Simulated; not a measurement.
Born–Oppenheimer molecular dynamics of C₃H₃BN₂ (9 atoms, charge 0, multiplicity 1). It starts from a relaxed structure.

These are results of RKS PBE-D4/6-31G, not measurements.

- ensemble: NVT, Langevin thermostat
- time step: 0.5 fs
- steps asked: 150
- set temperature: 300 K
- friction: 0.001 /fs
- temperature schedule: 37 steps to 300 K, then 113 steps to 75 K
- seed: 791459

First frame:

```xyz
9
Properties=species:S:1:pos:R:3
C -0.424 -0.603 0.968
B 0.147 0.142 -0.280
C 0.939 -0.586 -1.369
N 1.550 -1.182 -2.196
C -0.077 1.648 -0.457
N -0.268 2.816 -0.569
H -1.529 -0.498 0.983
H -0.168 -1.672 1.004
H -0.082 -0.111 1.900
```

Task: How far do the bonds stretch over the last three quarters of this one trajectory? (Pairs bonded in most of those frames.)

Result: 
```
 bond  mean (Å)  spread (Å)  shortest  longest
C1–B2     1.559       0.023      1.51     1.59
C1–H7     1.106       0.014      1.08     1.13
C1–H8     1.102       0.023      1.07     1.14
C1–H9     1.115       0.009      1.10     1.13
B2–C3     1.531       0.020      1.49     1.56
B2–C5     1.534       0.013      1.52     1.56
C3–N4     1.188       0.015      1.16     1.21
C5–N6     1.189       0.002      1.19     1.19
```

Mean temperature of the second half: 145 K. The schedule's set-point averaged 150 K over the second half and the system 145 K. A run of 0.075 ps of so small a system gives no equilibrium averages. Limits of this set-up: no polarisation functions.

Run time: 6.5 min on 1 thread of Arm Neoverse V1, with other jobs on the host, peak memory 0.11 GiB.
